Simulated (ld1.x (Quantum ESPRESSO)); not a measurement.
# U (Z = 92), ultrasoft: configuration errors across variants

```json
{
  "Element": "U (Z = 92)",
  "Generator": "ld1.x (Quantum ESPRESSO) 7.5",
  "Type": "ultrasoft",
  "Functional": "PBE",
  "Relativity": "scalar-relativistic",
  "Frozen core": "[Xe] 4f14 5d10",
  "Valence charge": "14",
  "Reference configuration": "5f3 6s2 6p6 6d1 7s0 7p0 (charge +2)",
  "Partial waves": "6s (bound): rcut 1.85, rcutus 2.10 bohr; 7s (bound, empty): rcut 1.85, rcutus 2.10 bohr; 6p (bound): rcut 2.40, rcutus 3.20 bohr; 7p (bound, empty): rcut 2.40, rcutus 3.20 bohr; 6d (bound): rcut 2.75, rcutus 3.85 bohr; 6d channel at 0.4 Ry: rcut 2.75, rcutus 3.85 bohr; 5f (bound): rcut 1.35, rcutus 1.70 bohr; 5f channel at -0.75 Ry: rcut 1.35, rcutus 1.70 bohr",
  "Local potential": "all-electron potential smoothed inside 2.95 bohr (lloc = -1)",
  "Core correction": "a·sin(br)/r model core inside 1.70 bohr",
  "Augmentation charge": "PSQ, radius 1.15 bohr"
}
```

All-electron excitation energies from the reference (eV): (1) 5f3 6s2 6p6 6d1 7s2 7p0 -18.754; (2) 5f3 6s2 6p6 6d1 7s1 7p0 -12.048; (3) 5f3 6s2 6p6 6d0 7s0 7p0 18.146; (4) 5f4 6s2 6p6 6d0 7s2 7p0 -18.857; (5) 5f3 6s2 6p6 6d1 7s1.5 7p0 -16.033; (6) 5f3 6s2 6p6 6d1 7s0 7p1 -8.049; (7) 5f3 6s2 6p6 6d1 7s0 7p2 -12.194.

The overlap operator is not positive definite (basis up to 400 Ry) in “base”, “local potential all-electron potential smoothed inside 3.00 bohr (lloc = -1)”, “waves 5f (bound): rcut 1.35, rcutus 2.02 bohr; 5f channel at -0.75 Ry: rcut 1.35, rcutus 2.02 bohr”, “waves 6d (bound): rcut 2.75, rcutus 4.22 bohr; 6d channel at 0.4 Ry: rcut 2.75, rcutus 4.22 bohr”, “wave 5f channel at -0.75 Ry: rcut 1.35, rcutus 1.70 bohr becomes 5f channel at -0.25 Ry: rcut 1.35, rcutus 1.70 bohr”, “waves 6p (bound): rcut 2.40, rcutus 3.28 bohr; 7p (bound): rcut 2.40, rcutus 3.28 bohr”, “local potential all-electron potential smoothed inside 1.85 bohr (lloc = -2)”, “core correction a·sin(br)/r model core inside 1.74 bohr”. Such files are unfit for use, however small their errors in these radial tests.

2 further variants failed, have other tests or too few solved ones, and are left out.

Errors AE − PS in meV (a dash: test not solved or not reliable):

```tsv
change	(1)	(2)	(3)	(4)	(5)	(6)	(7)	bound ghosts
base	+37	+16	-32	-150	+27	+12	+33	not determined (overlap not positive)
local potential all-electron potential smoothed inside 3.00 bohr (lloc = -1)	+37	+15	-25	-93	+27	–	–	not determined (overlap not positive)
waves 5f (bound): rcut 1.35, rcutus 2.02 bohr; 5f channel at -0.75 Ry: rcut 1.35, rcutus 2.02 bohr	+32	+13	-32	-156	+23	+11	+32	not determined (overlap not positive)
waves 6d (bound): rcut 2.75, rcutus 4.22 bohr; 6d channel at 0.4 Ry: rcut 2.75, rcutus 4.22 bohr	+15	+6.7	-30	-159	+11	+11	+31	not determined (overlap not positive)
wave 5f channel at -0.75 Ry: rcut 1.35, rcutus 1.70 bohr becomes 5f channel at -0.25 Ry: rcut 1.35, rcutus 1.70 bohr	+37	+16	-32	-149	+27	+12	+33	not determined (overlap not positive)
waves 6p (bound): rcut 2.40, rcutus 3.28 bohr; 7p (bound): rcut 2.40, rcutus 3.28 bohr	+21	+8.0	-43	-183	+14	+9.8	+28	not determined (overlap not positive)
local potential all-electron potential smoothed inside 1.85 bohr (lloc = -2)	+41	+17	-0.1	+46	+30	+6.9	+11	not determined (overlap not positive)
core correction a·sin(br)/r model core inside 1.74 bohr	+44	+18	-32	-147	+32	+13	+34	not determined (overlap not positive)
```

Question: Give the same row for: waves 6s (bound): rcut 1.85, rcutus 2.42 bohr; 7s (bound): rcut 1.85, rcutus 2.42 bohr.

Answer: +37, +15, -32, -150, +27, +12, +33; bound ghosts: not determined (overlap not positive). Its overlap operator is not positive definite in a basis up to 400 Ry (lowest eigenvalue p -0.89), so the file is unfit for use: the generalised eigenproblem breaks down once the basis is large enough, and its test numbers describe a broken file.

Run times: 9 timed runs behind this took 2.4 to 2.7 s of wall time each (median 2.7 s), on one thread (processor not recorded).
